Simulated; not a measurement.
Which is lower?

The two ends of one reaction step of CH₅BClN, singlet (PBE0-D4/def2-TZVP).

A:

B1  (-0.853, -1.070, 1.009)
Cl2  (-1.930, 1.398, -1.490)
N3  (0.074, -0.462, 0.461)
C4  (1.209, 0.161, -0.091)
H5  (-1.318, 0.602, -0.669)
H6  (-1.752, -1.629, 1.510)
H7  (1.188, 1.240, 0.085)
H8  (1.259, -0.002, -1.171)
H9  (2.123, -0.239, 0.357)
(Å)

B:

```tsv
atom	x (Å)	y (Å)	z (Å)
B1	-1.2654	-0.3540	0.2784
Cl2	-2.9235	0.0391	-0.2042
N3	-0.2072	0.3059	-0.3143
C4	1.1925	0.0949	-0.0263
H5	-0.3974	1.0051	-1.0164
H6	-1.0912	-1.1876	1.1125
H7	1.6662	1.0082	0.3453
H8	1.7377	-0.2372	-0.9145
H9	1.2883	-0.6743	0.7395
```

Basis: def2-TZVPP; cores frozen in the correlated methods. B3LYP uses VWN-RPA correlation.

**Question.** Which structure is lower at CCSD(T), and by how much? (An estimate is asked for; the value comes from the calculation.)

**Answer.** Computed: B, by 2.073 eV (electronic energy, against the other). By their contacts, A is a complex of CH₄BN ([BH][N][CH3]) + HCl and B is CH₅BClN ([CH3][NH][BH][Cl]).

All methods give the same order:

```json
{"method": "SPW92", "E(B) − E(A) (eV)": "-2.249"}
{"method": "PBE-D4", "E(B) − E(A) (eV)": "-2.066"}
{"method": "BLYP-D4", "E(B) − E(A) (eV)": "-1.862"}
{"method": "r2SCAN-D4", "E(B) − E(A) (eV)": "-2.163"}
{"method": "B97M-V", "E(B) − E(A) (eV)": "-2.154"}
{"method": "PBE0-D4", "E(B) − E(A) (eV)": "-2.223"}
{"method": "B3LYP-D4", "E(B) − E(A) (eV)": "-2.015"}
{"method": "r2SCAN0-D4", "E(B) − E(A) (eV)": "-2.270"}
{"method": "BHLYP-D4", "E(B) − E(A) (eV)": "-2.193"}
{"method": "CAM-B3LYP-D4", "E(B) − E(A) (eV)": "-2.100"}
{"method": "wB97X-V", "E(B) − E(A) (eV)": "-2.214"}
{"method": "wB97M-V", "E(B) − E(A) (eV)": "-2.136"}
{"method": "B2PLYP", "E(B) − E(A) (eV)": "-2.028"}
{"method": "PBE-QIDH", "E(B) − E(A) (eV)": "-2.261"}
{"method": "RPA on PBE", "E(B) − E(A) (eV)": "-2.048"}
{"method": "HF", "E(B) − E(A) (eV)": "-2.246"}
{"method": "MP2", "E(B) − E(A) (eV)": "-2.046"}
{"method": "CCSD", "E(B) − E(A) (eV)": "-2.113"}
{"method": "CCSD(T)", "E(B) − E(A) (eV)": "-2.073"}
```

T1 diagnostic: at most 0.012.

Labels in which every atom is bracketed show which atoms are joined, not bond orders.

For scale, one of the runs: CCSD(T)/def2-TZVPP, 205 basis functions, launched by `dft run in.yaml --threads 4 --pin off --events-out ev --progress --plain --max-ram 9574MiB`. Hardware: 4 CPU threads of an Intel Xeon, shared host. Wall time 52 s; peak host memory 2.7 GiB.
